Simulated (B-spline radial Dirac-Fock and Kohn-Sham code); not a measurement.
## Cm⁺: non-radiative channels of the 4f5/2 vacancy

System: Cm⁺, configuration 1s2 2s2 2p6 3s2 3p6 3d10 4s2 4p6 4d10 4f14 5s2 5p6 5d10 5f7 6s2 6p6 7s2.

Calculated with a B-spline atomic structure program, using independent-particle radiative and Coulomb Auger rates from relativistic LDA hole-state orbitals, with Dirac-Fock energies. Kinetic energies are configuration averages from the vacuum level; the two-hole energies are estimated from single-hole states.

```
transition  kinetic energy (eV)  width (meV)  share (%)
   N6-O2O4                10.73         6.69        1.4
   N6-O2O5                19.35         12.1        2.5
   N6-O1O6                63.59         35.3        7.3
   N6-O3O4                81.37         37.1        7.7
   N6-O3O5                93.83         29.7        6.2
   N6-O2O6                139.1         34.7        7.2
   N6-O2O7                140.3         7.28        1.5
   N6-O4O5                205.3         11.0        2.3
   N6-O3O6                211.4         54.2       11.2
   N6-O4O6                325.1         49.1       10.2
   N6-O4O7                325.8         6.92        1.4
   N6-O5O6                335.4         72.1       15.0
   N6-O6P1                400.5         6.38        1.3
   N6-O6P3                439.2         8.24        1.7
   N6-O6O6                453.1         17.6        3.6
   N6-O6O7                454.6         28.8        6.0
```

The listed channels hold 87 % of the non-radiative rate. Summed by principal shells, of 0.482 eV in all: NOO 87.4 %, NOP 11.9 %, NOQ 0.5 %.
